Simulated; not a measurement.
The numbers below are computed, except where a source is named.
At8+, 77 electrons, occupied as [Xe] 4f14 5d9.

Level of theory: scalar-relativistic Kohn-Sham, LDA (Slater exchange, VWN5 correlation), spin-polarised, spherical densities, finite nucleus; open shells are filled with parallel spins first (spin-orbit coupling, left out, can overturn this in heavy ions); Fermi nuclear charge, rms radius 5.5391 fm (a radial shooting solver on a logarithmic mesh with Libxc functionals).

Energy parts (Ry):
part                        energy
total                  -45663.7532
kinetic                 52118.8500
electron-nucleus      -113784.9399
Hartree                 16793.3000
exchange-correlation     -790.9633

Orbitals (lengths in bohr, moments of r in powers of bohr):
orbital  occ.  eigenvalue (Ry)   <1/r>      <r^2>       <r^4>      <r>
1s up       1        -7048.153   107.1  0.0003257   2.961e-07  0.01530
1s down     1        -7048.152   107.1  0.0003257   2.961e-07  0.01530
2s up       1        -1284.656   25.19   0.004916  0.00004206  0.06435
2s down     1        -1284.646   25.19   0.004916  0.00004206  0.06435
2p up       3        -1094.778   21.85   0.004238  0.00003572  0.05884
2p down     3        -1094.769   21.85   0.004238  0.00003572  0.05884
3s up       1        -319.5338   9.329    0.03155    0.001500   0.1660
3s down     1        -319.5280   9.329    0.03155    0.001500   0.1660
3p up       3        -265.6370   8.370    0.03296    0.001700   0.1686
3p down     3        -265.6309   8.370    0.03296    0.001700   0.1686
3d up       5        -212.9574   7.833    0.02732    0.001305   0.1528
3d down     5        -212.9491   7.833    0.02732    0.001305   0.1528
4s up       1        -81.33750   4.040     0.1491     0.03193   0.3635
4s down     1        -81.32671   4.040     0.1491     0.03192   0.3635
4p up       3        -63.66715   3.613     0.1715     0.04316   0.3886
4p down     3        -63.65630   3.613     0.1714     0.04314   0.3885
4d up       5        -43.94688   3.257     0.1903     0.05650   0.4063
4d down     5        -43.93429   3.257     0.1902     0.05644   0.4063
4f up       7        -22.35547   2.887     0.2061     0.07968   0.4169
4f down     7        -22.34091   2.888     0.2059     0.07942   0.4167
5s up       1        -21.60993   1.757     0.6859      0.6650   0.7833
5s down     1        -21.55788   1.758     0.6851      0.6637   0.7828
5p up       3        -16.42285   1.522     0.8737       1.098   0.8824
5p down     3        -16.36431   1.523     0.8732       1.097   0.8821
5d up       5        -10.55482   1.232      1.276       2.441    1.061
5d down     4        -10.49437   1.232      1.278       2.453    1.062
6s up       0         -8.11950  0.8056      2.954       11.91    1.633
6s down     0         -8.08278  0.8032      2.967       12.02    1.637
6p up       0         -6.60916  0.7020      3.846       20.23    1.862
6p down     0         -6.58147  0.6996      3.867       20.45    1.867

The highest occupied level is 5d down at -142.78 eV. The electron density at the nucleus is 3.79e+06 e/bohr^3 (large components only). Summed over all electrons, <r^2> = 24.78 bohr^2, which gives a Langevin (diamagnetic) susceptibility term of -19.6 x 10^-6 cm^3/mol. The density falls to 0.001 e/bohr^3 at r = 2.49 bohr. Spin moment in Bohr magnetons: 1. For comparison, the ionisation energy in NIST's Atomic Spectra Database is 149 eV (theoretical). In exact Kohn-Sham theory the highest level is minus the ionisation energy, but local and semilocal functionals leave it too shallow, through self-interaction and a potential that decays too fast; potentials with the right tail come closer.

Time and hardware: the run behind this took 0.28 s of wall time on one thread (processor not recorded).
